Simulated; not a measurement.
One change: `Cl[Si]1(Br)CC1` becomes `C[Si]1(Cl)CC1`.

PBE0-D4/def2-TZVP geometries, multiplicity 1.

Scalar relativity is left out up to krypton.

| property | `Cl[Si]1(Br)CC1` |
| --- | --- |
| HOMO–LUMO gap (B3LYP/def2-TZVPP) / eV | 6.28 |
| HOMO energy (B3LYP/def2-TZVPP) / eV | -7.04 |
| LUMO energy (ωB97M-V/def2-TZVPP) / eV | 1.44 |
| size of the dipole moment (B3LYP/def2-TZVPP) / D | 1.31 |
| HOMO energy (PBE/def2-TZVPP) / eV | -6.05 |
| HOMO energy (ωB97M-V/def2-TZVPP) / eV | -9.40 |

**Question.** Give the same properties after the change, and the shifts. (An estimate is asked.)

**Answer.** The program gave:
```tsv
property	`C[Si]1(Cl)CC1`	shift
HOMO–LUMO gap (B3LYP/def2-TZVPP) / eV	7.12	0.84
HOMO energy (B3LYP/def2-TZVPP) / eV	-6.66	0.38
LUMO energy (ωB97M-V/def2-TZVPP) / eV	2.35	0.91
size of the dipole moment (B3LYP/def2-TZVPP) / D	1.73	0.42
HOMO energy (PBE/def2-TZVPP) / eV	-5.68	0.37
HOMO energy (ωB97M-V/def2-TZVPP) / eV	-9.04	0.36
```

With PBE0 the HOMO rises by 0.39 eV and the LUMO rises by 1.25 eV, so the gap widens by about 0.86 eV. PBE moves the HOMO by 0.37 eV and ωB97M-V by 0.36 eV. Dipoles are sizes alone; their direction can turn.

B3LYP here is the variant with VWN-RPA as its local correlation; programs differ in this.

Spin–orbit coupling is left out; it splits and shifts lone-pair levels of the heavy atoms by tenths of an eV.

Positive LUMOs are unbound, so they and the gaps depend on the basis.

Wall times of runs on species here (9 to 12 atoms): PBE0-D4/def2-TZVPP single point (2 runs), 3 to 4.1 s each; wB97M-V/def2-TZVPP single point (2 runs), 11 to 14 s each; PBE0-D4/def2-TZVP relaxation (2 runs), 18 to 32 s each. They ran on 4 threads of Arm Neoverse V1 or Arm Neoverse V2. The hosts were shared, so the times are rough. The program was a development build.
